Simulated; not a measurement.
`CO[SiH](F)N=C=O` + `C[SeH]` → `CO[SiH](F)[Se]C` + `N=C=O`  (ligand exchange at the Si–N bond)

Calculated with an electronic-structure code (gas phase, PBE0-D4/def2-TZVP geometries, no zero-point term in ΔE). CCSD(T)/CBS adds triple-zeta CCSD(T) − MP2 to the extrapolated MP2 energy (def2 sets, frozen cores). This one scheme is used for every species. Functionals use def2-TZVPP. For Se outer-core shells are correlated without core-valence functions, which leaves a few kJ/mol of doubt a bond. Scalar relativity is left out up to krypton. One conformer a species, not always the lowest.

CCSD(T)/CBS gives +0.48 eV.

(1) Another level gave +0.47 eV. Which?
A. CCSD(T)/def2-TZVPP
B. HF/def2-TZVPP
C. r2SCAN/def2-TZVPP
D. CCSD/def2-TZVPP

Largest T1 diagnostic among the species: 0.018.

Results:

(1) C. r2SCAN 0.47, CCSD/def2-TZVPP 0.59, HF/def2-TZVPP 0.79, CCSD(T)/def2-TZVPP 0.54 eV.

The D4 term adds −0.06 eV with B3LYP and −0.03 eV with PBE0; it sums over pairs of atoms, weighted by their polarisabilities, and B3LYP, whose exchange is more repulsive, gets the larger term. From PBE to PBE0 (25 % exact exchange), in def2-TZVPP and without D4, ΔE moves by +0.08 eV. In def2-TZVPP, CCSD(T) changes the Hartree–Fock value by −0.25 eV (the triples alone add −0.05 eV) and MP2 changes it by −0.27 eV.

B3LYP here is the variant with VWN-RPA as its local correlation; programs differ in this.

CCSD(T)/CBS has its own doubt, a few kJ/mol and more with outer-core shells, so smaller differences from it don't rank the levels.

Wall times of runs on species here (4 to 13 atoms): PBE0-D4/def2-TZVPP single point (4 runs), 1.1 to 27 s each on 2 threads, plus one NVIDIA H100 GPU for 2 of the runs; PBE0-D4/def2-TZVP relaxation (4 runs), 9.5 s to 1.7 min each on 2 threads, plus one NVIDIA H100 GPU for 2 of the runs. The processor was AMD EPYC 7R13 (where recorded). Some hosts and some GPUs were shared, so the times are rough. The program was a development build.
